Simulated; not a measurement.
Consider the ligand exchange at a B–C bond: `BC(F)C[SiH3]` + `C=C(O)[SiH3]` → `BOC(=C)[SiH3]` + `FCC[SiH3]`.

Calculated with an electronic-structure code (gas phase, PBE0-D4/def2-TZVP geometries, no zero-point term in ΔE). CBS: MP2 limit from def2 TZ/QZ plus the TZ coupled-cluster correction, frozen cores. Functionals use def2-TZVPP. B3LYP here is the variant with VWN-RPA as its local correlation; programs differ in this. One conformer a species, not always the lowest.

(1) Is it downhill or uphill in electronic energy at CCSD(T)/CBS, and by how much? (Estimate.)

(2) What do these levels give: PBE-D4, r2SCAN-D4, B3LYP-D4, ωB97M-V, PBE, B3LYP, HF/def2-TZVPP, SCS-MP2/def2-TZVPP, HF/def2-QZVPP, SCS-MP2/def2-QZVPP, HF/CBS(def2), CCSD/CBS(def2)? (Estimate.)

Largest T1 diagnostic among the species: 0.014.

Results:

(1) The calculation gave: Downhill: ΔE = -146.8 kJ/mol.

(2) The calculation gave: PBE-D4 -137.3, r2SCAN-D4 -140.3, B3LYP-D4 -149.1, ωB97M-V -144.7, PBE -137.2, B3LYP -148.9, HF/def2-TZVPP -159.9, SCS-MP2/def2-TZVPP -152.0, HF/def2-QZVPP -160.3, SCS-MP2/def2-QZVPP -150.8, HF/CBS(def2) -160.4, CCSD/CBS(def2) -147.8 kJ/mol.

From PBE to PBE0 (25 % exact exchange), in def2-TZVPP and without D4, ΔE moves by −3.6 kJ/mol. In def2-TZVPP, CCSD(T) changes the Hartree–Fock value by +10.7 kJ/mol (the triples alone add +1.1 kJ/mol) and MP2 changes it by +11.2 kJ/mol.

Wall times of runs on species here (10 to 13 atoms): PBE-D4/def2-TZVPP single point (4 runs), 2.3 to 4.8 s each; r2SCAN-D4/def2-TZVPP single point (4 runs), 4 to 10 s each; MP2/def2-QZVPP single point (4 runs), 20 to 49 s each; CCSD(T)/def2-TZVPP single point (4 runs), 84 s to 9.1 min each. They ran on 2 to 4 threads of various AMD EPYC and Arm Neoverse processors (where recorded). Some hosts were shared, and the program was a development build.
